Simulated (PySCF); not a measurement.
Isomers C5H7BO2:

A. SMILES C=C(C#CC)B(O)O
B. SMILES CC#CB1OCCO1
C. `C1=CC=C(B(O)O)C1`
D. SMILES C#CB(O)OC1CC1

Spectrum 1. $^{1}$H NMR (300 MHz, computed): δ 4.13 (s, 4H), 1.93 (s, 3H). $^{13}$C{$^{1}$H} NMR (computed): δ 106.0 (C), 81.5 (C), 67.9 (CH2), 5.5 (CH3).

Spectrum 2. $^{1}$H NMR (300 MHz, computed): δ 7.04 (dt, J = 5.9, 1.6 Hz, 1H), 7.03 (q, J = 2.3 Hz, 1H), 6.77 (dq, J = 5.9, 2.1 Hz, 1H), 3.86 (br s, 2H), 3.35 (q, J = 1.9 Hz, 2H). $^{13}$C{$^{1}$H} NMR (computed): δ 150.9 (CH), 150.6 (CH), 147.9 (C), 140.2 (CH), 48.0 (CH2).

Spectrum 3. $^{1}$H NMR (300 MHz, computed): δ 4.18 (m, 1H), 3.73 (br s, 1H), 2.37 (s, 1H), 0.62 (m, 2H), 0.56 (m, 2H). $^{13}$C{$^{1}$H} NMR (computed): δ 98.2 (CH), 85.4 (C), 50.9 (CH), 7.9 (CH2).

Spectrum 4. $^{1}$H NMR (300 MHz, computed): δ 6.13 (dq, J = 2.8, 1.4 Hz, 1H), 5.80 (dq, J = 2.8, 1.2 Hz, 1H), 3.87 (br s, 2H), 2.10 (t, J = 1.3 Hz, 3H). $^{13}$C{$^{1}$H} NMR (computed): δ 141.2 (CH2), 138.3 (C), 101.0 (C), 85.0 (C), 6.0 (CH3).

[PySCF: σ from GIAO-PBE0/pcSseg-1; geometry from PBE0-D3(BJ)/def2-SVP; J couplings at B3LYP/pcJ-1 (spin–dipole term left out of most H,H and C,H couplings); single conformer; gas phase; non-relativistic; equivalent nuclei averaged]

Chemical shifts δ = σref − σ; $^{1}$H (31.27 ppm), $^{13}$C (184.41 ppm) vs TMS, all at this level. Multiplet labels drop J under 1 Hz and among equivalent protons, and merge close values. Unscaled 3J(H,H) run several per cent high. Carbons bonded to boron are broad in practice. Shifts are as computed. Against solution values, carbons near 30 ppm lie about +2 ppm off and those near 130 ppm about +5 ppm. Of 1211 compounds with measured shifts, 218 miss one by over three times the rms of a fit or turn the order of signals round; such compounds aren't used in these exercises. OH and NH positions are gas-phase values without hydrogen bonding to other molecules.

**Question.** Match each spectrum to its structure.

**Answer.** 1–B, 2–C, 3–D, 4–A.

- Spectrum 1 (B): 4 $^{13}$C signals; δC 81.5 is an alkyne carbon; δC 67.9 is an sp3 CH2 bonded to O.
- Spectrum 2 (C): 5 $^{13}$C signals; δC 150.9 is an alkene CH; δC 150.6 is an alkene CH.
- Spectrum 3 (D): 4 $^{13}$C signals; δC 98.2 is a terminal alkyne carbon; δC 85.4 is an alkyne carbon.
- Spectrum 4 (A): 5 $^{13}$C signals; δC 141.2 is a terminal =CH2 carbon; δC 138.3 is a fully substituted alkene carbon.

Wall-clock times with 15 atoms in the input: PBE0/pcSseg-1 NMR shielding (4 runs), 20 to 51 s each; B3LYP/pcJ-1 indirect spin-spin coupling (4 runs), 63 s to 2.1 min each. They ran on one thread of Arm Neoverse N1 or Arm Neoverse V1. Each time covers all that its run computed. The hosts were shared with other jobs, which can slow a run.
